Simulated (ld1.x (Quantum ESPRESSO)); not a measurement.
## Cutoff test, Fr, ultrasoft

```
Element                 : francium (Fr)
Generator               : ld1.x (Quantum ESPRESSO) 7.5
Type                    : ultrasoft
Functional              : LDA (PZ)
Relativity              : scalar-relativistic
Frozen core             : [Xe] 4f14 5d10
Valence charge          : 9
Reference configuration : 6s2 6p6 6d0 7s1 7p0
Partial waves           : 6s (bound): rcut 2.80, rcutus 3.25 bohr; 7s (bound): rcut 2.80, rcutus 3.25 bohr; 6p (bound): rcut 3.30, rcutus 4.00 bohr; 7p (bound, empty): rcut 3.30, rcutus 4.00 bohr; 6d (bound, empty): rcut 4.00, rcutus 4.35 bohr; 6d channel at 1.15 Ry: rcut 4.00, rcutus 4.35 bohr
Local potential         : all-electron potential smoothed inside 4.05 bohr (lloc = -1)
Core correction         : a·sin(br)/r model core inside 2.85 bohr
Augmentation charge     : PSQ, radius 3.05 bohr
```

The pseudo-atom Hamiltonian at the reference potential is diagonalised in spherical Bessel functions j_l(qr) that vanish at 20 bohr, with q² up to the cutoff. All-electron valence levels (Ry): 6s -2.1091, 7s -0.1717, 6p -0.9071, 7p -0.0478, 6d -0.0231.

Problem. How do the lowest levels (Ry) of each channel move with the cutoff, and are there ghosts?

Solution.

| cutoff (Ry) | s #1 | s #2 | s #3 | p #1 | p #2 | d #1 | d #2 | Σ f·Δε (mRy) |
| --- | --- | --- | --- | --- | --- | --- | --- | --- |
| 8 | -2.1089 | -0.1708 | 0.0113 | -0.9070 | -0.0467 | -0.0225 | 0.0642 | 1.6 |
| 10 | -2.1090 | -0.1716 | 0.0111 | -0.9071 | -0.0470 | -0.0226 | 0.0642 | 0.3 |
| 12 | -2.1090 | -0.1716 | 0.0110 | -0.9071 | -0.0471 | -0.0226 | 0.0642 | 0.2 |
| 15 | -2.1091 | -0.1717 | 0.0110 | -0.9071 | -0.0471 | -0.0226 | 0.0642 | 0.1 |
| 400 | -2.1091 | -0.1718 | 0.0110 | -0.9071 | -0.0471 | -0.0226 | 0.0642 | 0.0 |

Result: no extra level below or beside the all-electron valence levels (s, p, d tested); 10 mRy is reached at 8 Ry and 1 mRy at 10 Ry.

Test run stopped at test 3 of 9 (negative rho), 1 before it not solved.

Run time: the calculation behind this needed 1.5 s (wall time) on one thread (processor not recorded).
